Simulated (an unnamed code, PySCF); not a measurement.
Gas-phase reaction (SMILES): CC1=C(F)OC1 [4-fluoro-3-methyl-2H-oxete] + 7 [H][H] (H2) → 4 C (CH4) + F (HF) + O (H2O); energy of full hydrogenation.

Each molecule is optimised on its own at B3LYP-D3(BJ)/def2-TZVP (unnamed code), one conformer each, not searched for the lowest. Valence correlation only, unless marked. Spin-orbit coupling is left out. Non-relativistic. Basis-set limits of correlation are two-point, X^-3; Hartree-Fock from the larger set. The bracket is a focal-point correction in the basis named. Thermal terms are rigid-rotor harmonic-oscillator values from B3LYP-D3(BJ) frequencies (PySCF) at 298.15 K and 1 atm. 1 Eh = 627.5095 kcal/mol.

| species | E, RI-MP2/CBS(cc-pVTZ,cc-pVQZ)+[CCSD(T)-MP2]/cc-pVTZ (unnamed code) (Eh) | E, r2SCAN-D4/def2-TZVPD (unnamed code + dftd4) (Eh) | H - E (Eh) | G - E (Eh) |
|---|---|---|---|---|
| CC1=C(F)OC1 | -330.10069 | -330.39762 | 0.08998 | 0.05383 |
| [H][H] (H2) | -1.17529 | -1.17100 | 0.01336 | -0.00144 |
| C (CH4) | -40.46125 | -40.49957 | 0.04840 | 0.02728 |
| F (HF) | -100.39237 | -100.44728 | 0.01259 | -0.00713 |
| O (H2O) | -76.37659 | -76.42298 | 0.02495 | 0.00353 |

Task: Work out ΔE and ΔH, ΔG, ΔS and the equilibrium constant at 298.15 K at the first level, then ΔH at the second.

Result: 
1. ΔE = [4×(-40.46125) + (-100.39237) + (-76.37659)] - [(-330.10069) + 7×(-1.17529)] = -0.28624 Eh = -179.6 kcal/mol at RI-MP2/CBS(cc-pVTZ,cc-pVQZ)+[CCSD(T)-MP2]/cc-pVTZ.
2. The terms H - E add up to 0.04764 Eh, so ΔH = (-0.28624 + (0.04764))×627.5095 = -149.7 kcal/mol.
3. The terms G - E add up to 0.06177 Eh, so ΔG = -140.9 kcal/mol, and ΔS = (0.04764 - (0.06177))×627509.5/298.15 = -29.7 cal/(mol K).
4. log10 K = -ΔG/(RT ln 10) = 103.3, with RT ln 10 = 1.3642 kcal/mol.
5. At r2SCAN-D4/def2-TZVPD the same steps give ΔE = -171.9 and ΔH = -142.0 kcal/mol, a shift of +7.7 from the first level.
6. These values are not checked against measurement here, since the tables used lack a sound gas-phase enthalpy of formation for at least one species.
